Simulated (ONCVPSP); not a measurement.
## francium: one change to an ONCV potential, before and after

ONCVPSP 4.0.1 input, shortened (lines: element, Z, core and valence counts, functional; n l f; lmax; l rc ep ncon nbas qcut; lloc lpopt rc5 dvloc0; l nproj debl; icmod fcfact rcfact), PBE, scalar-relativistic:

```
  Fr 87.00   13    3        4      upf
    1    0    2.00
    2    0    2.00
    2    1    6.00
    3    0    2.00
    3    1    6.00
    3    2   10.00
    4    0    2.00
    4    1    6.00
    4    2   10.00
    4    3   14.00
    5    0    2.00
    5    1    6.00
    5    2   10.00
    6    0    2.00
    6    1    6.00
    6    2    1.00
    2
    0    2.95    0.00    4    8    4.40
    1    3.55    0.00    4    7    3.00
    2    4.00    0.00    3    6    2.40
    4    5    1.95    2.00
    0    2    3.90
    1    3    2.00
    2    1    3.00
    3    4.00    1.60
```

Change: local potential polynomial inside 2.60 bohr (lpopt 5, dvloc0 0 Ha).

Cutoffs: the cutoffs (Ha) at which the residual kinetic energy of the hardest occupied pseudo-wave falls to 1 and 0.1 mHa per electron; they do not see the model core or the augmentation charge, which bear on the density cutoff. Errors are all-electron minus pseudo energies relative to the spin-unpolarised reference configuration.

Q: How do hardness, ghosts and transferability respond?

A: The potential gets neither clearly harder nor softer (5.9 Ha and 7.2 Ha → 5.9 Ha and 7.2 Ha); of the 3 tests that both files solve, the error grows in 0 and shrinks in 2 by more than 15 % and 0.3 meV (median size 20.8 → 9.9 meV); neither file shows a bound ghost.

```tsv
quantity	base	changed
cutoff, loose	5.9 Ha	5.9 Ha
cutoff, tight	7.2 Ha	7.2 Ha
bound ghosts	none	none
GHOST(+) flags under 300 eV	s at 104.7 eV, p at 149.8 eV	s at 124.5 eV
tests with a reliable result	3 of 4	3 of 4
error for 6s2 6p6 6d0 7s1, meV [ΔE -1.93 eV]	+31	+14
error for 6s2 6p6 6d0, meV [ΔE 2.11 eV]	-1.6	-1.6
error for 6s2 6p6 6d0 7s0.5, meV [ΔE -0.39 eV]	+21	+9.9
s: phases at 3.00 bohr within 0.05 rad from the reference energy up to (Ha; the scan ends near 5)	0.0	0.2
p: phases at 3.59 bohr within 0.05 rad from the reference energy up to (Ha; the scan ends near 5)	to the end of the scan	to the end of the scan
d: phases at 4.05 bohr within 0.05 rad from the reference energy up to (Ha; the scan ends near 5)	1.9	2.0
rms error of d²Exc/dni dnj with the model core, mHa	2.27	2.27
```

Run times: of two timed runs behind this, the shorter needed 5 s of wall time and the longer 5.1 s, on one thread (processor not recorded).
